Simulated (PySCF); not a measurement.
BrCl2FGe. Atoms are numbered in the order given.

```xyz
5

F     -0.6560    -1.9366     0.0000
Ge    -0.4065    -0.2271     0.0000
Cl    -1.3394     0.5535     1.7566
Cl    -1.3394     0.5535    -1.7566
Br     1.8415     0.1679     0.0000
```

Coordinates come from a B3LYP-D3(BJ)/def2-SVP optimisation.

Method: ωB97X/def2-TZVP run with PySCF.

Atomic charges (e):

| atom | Mulliken | meta-Löwdin |
|---|---|---|
| F1 | ? | -0.48 |
| Ge2 | ? | 1.16 |
| Cl3 | ? | -0.25 |
| Cl4 | ? | -0.25 |
| Br5 | ? | -0.19 |

**Question.** Complete the blanks. (An estimate is asked for; the answer gives what the named calculation found.)

**Answer.** 
- F1, Mulliken: -0.33
- Ge2, Mulliken: 0.92
- Cl3, Mulliken: -0.21
- Cl4, Mulliken: -0.21
- Br5, Mulliken: -0.17
